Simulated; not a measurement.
Hs I, 108 electrons, occupied as [Rn] 5f14 6d6 7s2 (the NIST ground configuration).

Method: Dirac Kohn-Sham, PBE, spin-unpolarised, spherical densities, point nucleus; open shells fill j = l - 1/2 first; computed with a radial shooting solver on a logarithmic mesh with Libxc functionals.

Energy parts (eV):
part                       energy
total                 -1169137.05
kinetic                1633071.25
electron-nucleus      -3206071.99
Hartree                 421679.93
exchange-correlation    -17816.23

Orbitals (lengths in bohr, moments of r in powers of bohr; r(max) is where P^2 peaks; r(90%) holds 90 % of the orbital's charge):
orbital  occ.  eigenvalue (eV)  r(90%)    r(max)
1s1/2       2        -174495.9  0.0198  0.005743
2s1/2       2        -34830.57  0.0692   0.03694
2p1/2       2        -33701.28  0.0589   0.02477
2p3/2       4        -24834.24  0.0759   0.03612
3s1/2       2        -9223.316   0.169    0.1060
3p1/2       2        -8721.445   0.161   0.09702
3p3/2       4        -6594.348   0.193    0.1191
3d3/2       4        -5874.631   0.171   0.09032
3d5/2       6        -5496.544   0.179   0.09581
4s1/2       2        -2572.379   0.350    0.2348
4p1/2       2        -2338.501   0.349    0.2298
4p3/2       4        -1741.567   0.407    0.2706
4d3/2       4        -1395.569   0.405    0.2567
4d5/2       6        -1296.011   0.420    0.2674
4f5/2       6        -840.8968   0.405    0.2199
4f7/2       8        -812.0763   0.412    0.2244
5s1/2       2        -636.7322   0.686    0.4708
5p1/2       2        -536.4530   0.707    0.4777
5p3/2       4        -371.0982   0.826    0.5558
5d3/2       4        -230.1539   0.899    0.5786
5d5/2       6        -206.4187   0.938    0.6014
6s1/2       2        -103.9916    1.45    0.9531
6p1/2       2         -70.7016    1.59     1.013
5f5/2       6         -44.0046    1.21    0.6646
6p3/2       4         -40.2162    1.97     1.218
5f7/2       8         -39.5242    1.25    0.6783
7s1/2       2          -7.6145    4.12     2.357
6d3/2       4          -5.9884    3.12     1.547
6d5/2       2          -4.1221    3.50     1.656

The highest occupied level is 6d5/2 at -4.122 eV. The density falls to 0.001 e/bohr^3 at r = 4.63 bohr.

Timing: the calculation behind this took 5.9 s on one thread (processor not recorded).
